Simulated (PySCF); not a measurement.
## Löwdin shares of the frontier orbitals

C₆H₇BF₂.
Atom-mapped SMILES: `[CH2:1]=[CH:2][C:3]1=[C:4]([B:5]([F:6])[F:7])[CH2:8][CH2:9]1` (hydrogens: H10, H11 on C1; H12 on C2; H13, H14 on C8; H15, H16 on C9)

Geometry (PBE0-D3(BJ)/def2-SVP, Å), atoms numbered from 1 in this order:
```
atom  x, y, z in Å
C1     1.774    1.321    1.165
C2     0.536    0.841    0.973
C3     0.179   -0.009   -0.138
C4    -0.992   -0.589   -0.534
B5    -2.407   -0.539    0.056
F6    -2.666    0.131    1.171
F7    -3.430   -1.150   -0.518
C8    -0.350   -1.238   -1.745
C9     0.978   -0.570   -1.289
H10    2.588    1.084    0.472
H11    2.013    1.963    2.015
H12   -0.268    1.087    1.674
H13   -0.342   -2.340   -1.743
H14   -0.733   -0.900   -2.723
H15    1.389    0.182   -1.982
H16    1.787   -1.264   -1.008
```

Theory: TDDFT CAM-B3LYP/def2-SVPD, vertical, gas phase, core orbitals frozen in the response in PySCF.

Frontier orbitals with the atoms that hold most of them (Löwdin shares over 4%, at most four atoms; ? is withheld):

```tsv
orbital	ε (eV)	atoms
HOMO-3	-11.00	C8 25%, C9 22%, C3 12%, C2 9%
HOMO-2	-10.68	C2 28%, C1 19%, C3 19%, C4 9%
HOMO-1	-10.49	C4 20%, C9 18%, C8 14%, C3 12%
HOMO	?	?
LUMO	-0.88	?
LUMO+1	1.07	B5 46%, C8 7%, F7 6%, C9 5%
LUMO+2	1.51	C1 23%, H10 13%, B5 13%, C9 9%
```

(1) Give the leading atoms of the HOMO.

(2) Which atoms hold the LUMO, and with what shares?

(3) What is the HOMO energy, and the HOMO–LUMO gap?

Results:

(1) C4 (bonded to B and 2 C) 26%; C1 (bonded to C and 2 H) 20%; C3 (bonded to 3 C) 17%; C2 (bonded to 2 C and H) 14%.

(2) C1 (bonded to C and 2 H) 19%; C4 (bonded to B and 2 C) 18%; C3 (bonded to 3 C) 18%; B5 (bonded to C and 2 F) 13%. By element: carbon 55% or more, boron 13%.

(3) ε(HOMO) = -8.22 eV; the gap is 7.34 eV (0.2697 hartree).

Task: How does S1 compare with the orbital gap of 7.34 eV?

Result: S1 is at 4.94 eV (f = 0.567), 2.40 eV below the gap, made of HOMO→LUMO (98%). 

Task: Give energy, strength and leading configuration of S1, S2 and S4, and follow the Löwdin shares of the leading atoms from the occupied to the empty orbital.

Result: 
- S1 (4.94 eV, f 0.567), HOMO→LUMO (98%): C4 26% → 18%, C1 20% → 19%
- S2 (5.84 eV, f 0.0002), HOMO-1→LUMO (97%): C4 20% → 18%, C9 18% → at most 14%, C1 at most 13% → 19%
- S4 (6.62 eV, f 0.0019), HOMO→LUMO+1 (88%): C4 26% → at most 6%, C1 20% → at most 6%, B5 at most 14% → 46%, C8 at most 14% → 7%

One conformer stands for the species.

The TDDFT CAM-B3LYP/def2-SVPD run behind this (16 atoms in its input) took 86 s on one thread (processor not recorded).
